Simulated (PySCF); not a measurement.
Checking a proposed structure

A compound C$_{6}$H$_{16}$OSi$_{2}$ gives the data below (simulated from a calculation) and was assigned the structure `CC[Si](C)(C)O[SiH]1CC1`.

13C{1H} NMR (computed): δ 2.4 (CH3, 3C), 1.5 (CH2, 2C), -3.5 (CH3).

1H NMR (600 MHz, computed): δ 0.86 (m, 2H), 0.46 (s, 3H), 0.38 (m, 2H), 0.09 (s, 9H).

[PySCF 2.14.0 with density-fitted response routines: σ from GIAO-PBE0/pcSseg-1; GFN2-xTB geometry; gas phase; relativity neglected; averaged over atoms made equivalent by symmetry, fast rotation or ring inversion; a single conformation]

Scale: TMS for 1H (31.72 ppm) and 13C (186.93 ppm) (reference shieldings calculated alike).

(1) Compare with the shifts computed for the proposed structure, pairing carbons in order of shift.

(2) Which isomer fits?

Results:

(1) Mapped SMILES: `[CH3:1][CH2:2][Si:3]([CH3:4])([CH3:5])[O:6][SiH:7]1[CH2:8][CH2:9]1`; H(Xn) means a hydrogen on atom n.

| atom | computed for proposal | given list | difference |
| --- | --- | --- | --- |
| C2 | 14.7 | 2.4 | +12.3 |
| C1 | 8.8 | 2.4 | +6.4 |
| C4 | -0.4 | 2.4 | -2.8 |
| C5 | -0.4 | 1.5 | -1.9 |
| C8 | -1.2 | 1.5 | -2.7 |
| C9 | -1.2 | -3.5 | +2.3 |

The rms difference is 6.0 ppm and the largest +12.3 ppm at C2 (sp3 CH2 bonded to Si). The proposal also would give 4 carbon signals, not 3. The carbon types in order of shift don't match either: CH2, CH3, CH3, CH3, CH2, CH2 for the proposal against CH3, CH3, CH3, CH2, CH2, CH3 in the data. The proposal doesn't fit.

(2) SMILES C[Si](C)(C)O[Si]1(C)CC1.

1. Carbon types of the structure: 2 × CH2, 4 × CH3, which accounts for all hydrogens.
2. δC 2.4, -3.5: methyl carbon bonded to Si; an electropositive neighbour leaves it electron-rich and shielded.
3. δC 1.5: three-membered-ring carbon; carbons of three-membered rings are unusually shielded.
4. δH 0.86, 0.38: hydrogen on a three-membered-ring carbon; cyclopropane-type protons are shielded by the ring.
5. δH 0.46, 0.09: hydrogen on a methyl carbon bonded to Si; an electropositive neighbour shields it, as in TMS itself.

Other isomers checked: C/C=C(\O[SiH3])C(C)(C)[SiH3] (rms 82.2 ppm).

The shifts were computed for this structure.

Shifts are as computed. Against solution values, carbons near 30 ppm lie about +3 ppm off and those near 130 ppm about +5 ppm. Of 1211 compounds with measured shifts, 218 miss one by over three times the rms of a fit or turn the order of signals round; such compounds aren't used in these exercises. Multiplicities follow the n + 1 count of equivalent neighbours, as no J values were calculated; m marks all less simple cases, F and P coupling included.

Run times: 3 timed runs behind this (PBE0/pcSseg-1 NMR shielding; inputs of 25 atoms) took 61 s to 3 min of wall time each, on one thread of Intel Xeon at 2.5 GHz (where recorded). Some hosts were shared with other jobs.
